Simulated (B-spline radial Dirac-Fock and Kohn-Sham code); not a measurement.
# Form factor and incoherent scattering function of Pu²⁴⁺

System: the Pu²⁴⁺ ion, 1s2 2s2 2p6 3s2 3p6 3d10 4s2 4p6 4d10 4f14 5s2 5p6 5d2.

The computed values come from a radial atomic solver: Dirac-Fock orbitals of the configuration average with a finite nucleus. f₀ is the Fourier transform of the spherical electron density, S the Waller-Hartree incoherent function, and s = sin θ/λ.

```tsv
s (Å⁻¹)	f₀	S
0	70.000	0.000
0.05	69.824	0.150
0.1	69.299	0.592
0.15	68.444	1.300
0.2	67.281	2.234
0.25	65.845	3.348
0.3	64.174	4.593
0.35	62.312	5.923
0.4	60.303	7.302
0.45	58.191	8.700
0.5	56.018	10.099
0.6	51.635	12.852
0.7	47.396	15.516
0.8	43.453	18.069
0.9	39.874	20.479
1	36.667	22.718
1.1	33.806	24.772
1.2	31.248	26.652
1.4	26.883	30.007
1.6	23.336	33.010
1.8	20.490	35.787
2	18.262	38.387
2.5	14.703	44.173
3	12.581	48.804
3.5	10.802	52.270
4	9.147	54.870
5	6.631	58.584
6	5.299	61.175
```

f₀ starts at the number of electrons, 70, and has fallen to half at s ≈ 1.06 Å⁻¹. The sum of ⟨r²⟩ over the electrons is 9.602 bohr².
